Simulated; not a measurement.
A set of 12 reactions (redistribution), with CCSD(T)/CBS values in kJ/mol:

```tsv
reaction	ΔE
`C[SiH]([AlH2])N[SiH3]` + `[F][AlH][SeH]` → `C[SiH](F)N[SiH3]` + `[AlH2][AlH][SeH]`	24.9
`[OH][Ga]([SH])[Cl]` + `[Cl][Al]1[CH2][SiH2]1` → `[OH][Ga]([Cl])[Cl]` + `[SH][Al]1[CH2][SiH2]1`	25.7
`CC[Si](N)(O)F` + `Cl[SiH]1CN1` → `CC[Si](N)(O)Cl` + `F[SiH]1CN1`	9.5
`F[SiH]1C=N1` + `N=C[SiH3]` → `N=C[SiH]1C=N1` + `F[SiH3]`	-8.0
`S[SiH](S)Cl` + `[CH3][SnH]([F])[CH2]Cl` → `S[SiH](Cl)CCl` + `[CH3][SnH]([F])[SH]`	-26.5
`C[Si](N)(F)Cl` + `C[O][ZnH]` → `C[SiH](N)Cl` + `C[O][Zn][F]`	91.6
`CCB(S)O[SiH3]` + `[CH3][GeH2][SH]` → `[SiH3]OB(S)S` + `C[CH2][GeH2][CH3]`	4.6
`CC1=CC(C(F)(F)F)=[O+][Ti-]([F])([F])([Cl])[O]1` + `[CH3][Y]([CH3])[CH3]` → `CC1=CC(C(F)(F)F)=[O+][Ti-]([CH3])([F])([F])[O]1` + `[CH3][Y]([CH3])[Cl]`	-104.6
`S[SiH2]BCl` + `[CH3][Ge][OH]` → `C[SiH2]BCl` + `[OH][Ge][SH]`	-59.8
`[F][GeH]([F])[Cl]` + `[OH][Sn][O][SiH3]` → `[F][Ge]([F])([SiH3])[Cl]` + `[OH][Sn][OH]`	79.9
`CBC(C)Cl` + `CN[SiH]([SiH3])Cl` → `BC(C)Cl` + `CN(C)[SiH]([SiH3])Cl`	71.3
`[BH2][SnH2][C]#C` + `BF` → `BB` + `C#[C][SnH2][F]`	83.4
```

Computed with an electronic-structure code on PBE0-D4/def2-TZVP structures; ΔE is electronic, products minus reactants. CBS: MP2 limit from def2 TZ/QZ plus the TZ coupled-cluster correction, frozen cores. This one scheme is used for every species. Functionals use def2-TZVPP. B3LYP here is the variant with VWN-RPA as its local correlation; programs differ in this. def2 core potentials past Kr. For Ga, Ge, Se, Sn, Ti, Y outer-core shells are correlated without core-valence functions, which leaves a few kJ/mol of doubt a bond. Scalar relativity is left out up to krypton. One conformer a species, not always the lowest. Close contacts that the SMILES don't draw, and that count in the energies: H···Al 2.00 Å in `C[SiH]([AlH2])N[SiH3]`; Cl···B 2.30 Å in `CBC(C)Cl`; Cl···B 2.13 Å in `BC(C)Cl`.

Give the mean, mean absolute and largest difference (level minus CCSD(T)/CBS, kJ/mol) for: PBE-D4, r2SCAN-D4, PBE0-D4, B3LYP-D4, ωB97X-V, B2PLYP, r2SCAN, B3LYP, MP2/def2-TZVPP, SCS-MP2/def2-TZVPP, CCSD/def2-TZVPP, MP2/def2-QZVPP, HF/CBS(def2), CCSD/CBS(def2). (An estimate is asked.)

Computed: 
```csv
level,mean,mean absolute,largest
PBE-D4,-1.5,7.5,-24.6
r2SCAN-D4,0.0,6.1,15.4
PBE0-D4,-0.5,4.5,-13.8
B3LYP-D4,-0.3,4.1,9.8
ωB97X-V,-0.6,2.8,-8.9
B2PLYP,0.5,3.1,10.9
r2SCAN,-0.1,6.1,15.4
B3LYP,-1.1,4.8,-9.9
MP2/def2-TZVPP,2.4,4.5,13.8
SCS-MP2/def2-TZVPP,1.1,3.5,13.2
CCSD/def2-TZVPP,1.1,3.5,8.7
MP2/def2-QZVPP,1.4,2.8,7.8
HF/CBS(def2),-1.1,10.7,-30.8
CCSD/CBS(def2),-0.5,2.3,-10.7
```

The largest T1 diagnostic in the set is 0.021, for `CC1=CC(C(F)(F)F)=[O+][Ti-]([F])([F])([Cl])[O]1` (customary mark 0.02).

CCSD(T)/CBS is a level of theory with its own doubt, and the functionals carry their triple-zeta basis error, so these figures describe this set and don't rank the functionals.

Wall times of runs on species here (4 to 21 atoms): PBE-D4/def2-TZVPP single point (48 runs), 0.4 to 15 s each on 2 to 11 threads, plus one NVIDIA H100 GPU for 5 of the runs; r2SCAN-D4/def2-TZVPP single point (48 runs), 0.7 to 43 s each on 2 to 11 threads, plus one NVIDIA H100 GPU for 5 of the runs; MP2/def2-QZVPP single point (41 runs), 3.2 to 73 s each on 2 to 11 threads, plus one NVIDIA H100 GPU for 8 of the runs; PBE0-D4/def2-TZVP vibrational analysis (37 runs), 2.1 s to 9.1 min each on 2 to 8 threads, plus one NVIDIA H100 GPU for 2 of the runs. They ran on various AMD EPYC, Arm Neoverse and Intel Xeon processors (where recorded). Some hosts and some GPUs were shared with other jobs. The program was a development build.
